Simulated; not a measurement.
Two isomers of CH5AlOSi: A = `C1[O][AlH][SiH2]1`, B = `[AlH2][CH]1O[SiH2]1`.

Computed with an electronic-structure code on PBE0-D4/def2-TZVP structures; ΔE is electronic, products minus reactants. CBS: MP2 limit from def2 TZ/QZ plus the TZ coupled-cluster correction, frozen cores. Functionals use def2-TZVPP. B3LYP here is the variant with VWN-RPA as its local correlation; programs differ in this.

Question: Which isomer does CCSD(T)/CBS put lower? Give the gap. (Best estimate.)

Answer: the program gave: A, by 28.3 kcal/mol.

Question: Give E(B) − E(A) in kcal/mol with r2SCAN-D4, PBE0-D4, CCSD/def2-TZVPP, B3LYP, HF/def2-TZVPP, B3LYP-D4, BLYP-D4. (Best estimate.)

Answer: The calculation gave: r2SCAN-D4 28.5, PBE0-D4 31.0, CCSD/def2-TZVPP 28.9, B3LYP 28.3, HF/def2-TZVPP 27.9, B3LYP-D4 28.5, BLYP-D4 27.4. None reverses the order clearly.

Question: Does the order hold for the free energy at 298.15 K (harmonic terms from PBE0-D4)? (Estimate.)

Answer: Computed: Yes: G(B) − G(A) = +24.5 kcal/mol.

Largest T1 diagnostic: 0.016.

From BLYP to BHLYP (50 % exact exchange), in def2-TZVPP and without D4, E(B) − E(A) moves by +2.0 kcal/mol. Leaving LDA and LC-ωPBE aside and taking each functional with its dispersion term where it has one, the values, not all of them listed here, spread over 5.5 kcal/mol, from B97M-V to PBE0-D4. LDA lies +2.7 kcal/mol from PBE without D4.

Wall-clock times of runs on species here (9 atoms): BLYP-D4/def2-TZVPP single point (2 runs), 1.5 to 2.8 s each; B3LYP-D4/def2-TZVPP single point (2 runs), 3.1 to 6 s each; B97M-V/def2-TZVPP single point (2 runs), 5 to 13 s each; PBE0-D4/def2-TZVP vibrational analysis (2 runs), 83 s to 2.5 min each. They ran on 2 threads of Arm Neoverse V1 or Intel Xeon 6975P-C. The hosts were shared with other jobs. The program was a development build.
